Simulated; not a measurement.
Reactions of `[SnH3][c]1ccccc1`.

Calculated with an electronic-structure code (gas phase, PBE0-D4/def2-TZVP geometries, no zero-point term in ΔE). CBS: MP2 limit from def2 TZ/QZ plus the TZ coupled-cluster correction, frozen cores. This one scheme is used for every species. DFT in def2-TZVPP. def2 core potentials past Kr. For Sn outer-core shells are correlated without core-valence functions, which leaves a few kJ/mol of doubt a bond. One conformer a species, not always the lowest.

```
                                                                    reaction  PBE-D4 (eV)  HF/CBS(def2) (eV)  B2PLYP (eV)
                  `[SnH3][c]1ccccc1` + silanol → `[SiH3][O][SnH3]` + benzene        -0.52              -0.85        -0.62
                      `[SnH3][c]1ccccc1` + ethanol → `CC[O][SnH3]` + benzene        -0.36              -0.55        -0.42
                    `[SnH3][c]1ccccc1` + `CBCl` → `ClB[CH2][SnH3]` + benzene        -0.29              -0.29        -0.27
                          `[SnH3][c]1ccccc1` + HCl → `Clc1ccccc1` + `[SnH4]`         0.24               0.28         0.31
                           `[SnH3][c]1ccccc1` + HCl → `[Cl][SnH3]` + benzene        -1.14              -1.49        -1.21
`[SnH3][c]1ccccc1` + `[CH3][AlH][SiH3]` → `[CH3][AlH][SiH2][SnH3]` + benzene        -0.70              -0.64        -0.62
                             `[SnH3][c]1ccccc1` + CH₃OH → anisole + `[SnH4]`         0.13               0.18         0.23
```

(1) Give the CCSD(T)/CBS values in the same order. (An estimate is asked.)

Largest T1 diagnostic: 0.013, for `[SnH4]`.

## Answers

(1) The calculation gave: -0.57, -0.38, -0.29, 0.43, -1.13, -0.62, 0.36 eV.

Wall-clock times of runs on species here (2 to 16 atoms): PBE-D4/def2-TZVPP single point (16 runs), 0.25 to 17 s each on 2 to 4 threads, plus one NVIDIA H100 GPU for 3 of the runs; PBE0-D4/def2-TZVP vibrational analysis (13 runs), 1.5 s to 4.5 min each on 2 to 4 threads, plus one NVIDIA H100 GPU for 3 of the runs. They ran on various AMD EPYC and Arm Neoverse processors (where recorded). Some hosts and some GPUs were shared, and the program was a development build.
